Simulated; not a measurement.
A structure relaxed at PBE-D4/def2-SVP, charge 0, singlet:

```xyz
12

Co   -0.3998   -0.3229    0.1261
C     1.0331    0.8346   -0.3260
C     1.9624    1.5848   -0.6190
H     2.7794    2.2447   -0.8768
C    -1.7436   -1.4101    0.5506
O    -2.6148   -2.1150    0.8258
C    -1.0223    1.1264    0.9969
O    -1.3688    2.0865    1.5343
C     0.9060   -1.2987    0.8934
O     1.7841   -1.8789    1.3654
C    -0.6142   -0.4160   -1.6604
O    -0.7015   -0.4352   -2.8104
```

Question: Give its formula, name or SMILES and point group.

Answer: Co(CCH)(CO)4 (C6HCoO4). Point group C3v (tolerance 0.1 Å).

Question: Summarise the bond lengths by kind (pairs closer than 1.2 times the sum of covalent radii, bridged metal pairs left out).

Answer: 5 × C–Co 1.78 to 1.90 Å; 4 × C–O 1.15 Å; 1 × C–C 1.23 Å; 1 × C–H 1.08 Å. The metal has 5 neighbours: C 1.90 Å, C 1.78 Å, C 1.80 Å, C 1.80 Å, C 1.80 Å.

The PBE-D4/def2-SVP relaxation behind this (12 atoms in its input) took 13 s on one NVIDIA H100 GPU, with 2 threads of AMD EPYC 7R13. The host and GPU were shared, so the time is rough. The program was a development build.
